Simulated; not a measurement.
The numbers below are computed, except where a source is named.
Species: Nb2+. Configuration: [Ar] 3d10 4s2 4p5 4d3 5d1 (not the ground configuration). Level of theory: scalar-relativistic Kohn-Sham, PBE, spin-unpolarised, spherical densities, finite nucleus; Fermi nuclear charge, rms radius 4.324 fm (a radial shooting solver on a logarithmic mesh with Libxc functionals).

Normalised radial functions P(r) = r R(r), r in bohr:

```
   r/bohr * 3d (the largest magnitude, 1.53, reaches the edge; | marks zero)
 0.001228 *
 0.001429 *
  0.00165 *
 0.001921 *
 0.002237 *
 0.002604 *
 0.003007 *
 0.003501 *
 0.004076 *
 0.004745 *
  0.00548 *
 0.006379 *
 0.007426 *
 0.008645 *
 0.009984 *
  0.01162 *
  0.01353 *
  0.01575 *
  0.01819 *
  0.02118 *
  0.02466 |*
   0.0287 |*
  0.03315 |*
  0.03859 | *
  0.04493 |  *
   0.0523 |   *
   0.0604 |     *
  0.07032 |       *
  0.08186 |          *
   0.0953 |             *
   0.1101 |                  *
   0.1281 |                       *
   0.1492 |                             *
   0.1736 |                                    *
   0.2005 |                                          *
   0.2335 |                                               *
   0.2718 |                                                    *
   0.3164 |                                                      *
   0.3654 |                                                      *
   0.4254 |                                                   *
   0.4952 |                                             *
   0.5765 |                                      *
   0.6658 |                              *
   0.7751 |                     *
   0.9024 |              *
    1.051 |        *
    1.213 |    *
    1.412 |  *
    1.644 |*
    1.914 *
    2.211 *
    2.574 *
    2.996 *
    3.488 *
    4.028 *
    4.689 *
    5.459 *
    6.355 *
     7.34 *
    8.544 *
    9.947 *
    11.58 *
    13.37 *
    15.57 *
```

3d: eigenvalue -224.52 eV, 0 radial nodes, <r> = 0.433 bohr, 90 % of the charge inside 0.693 bohr.

Time and hardware: the calculation behind this took 0.13 s of wall time on one thread (processor not recorded).
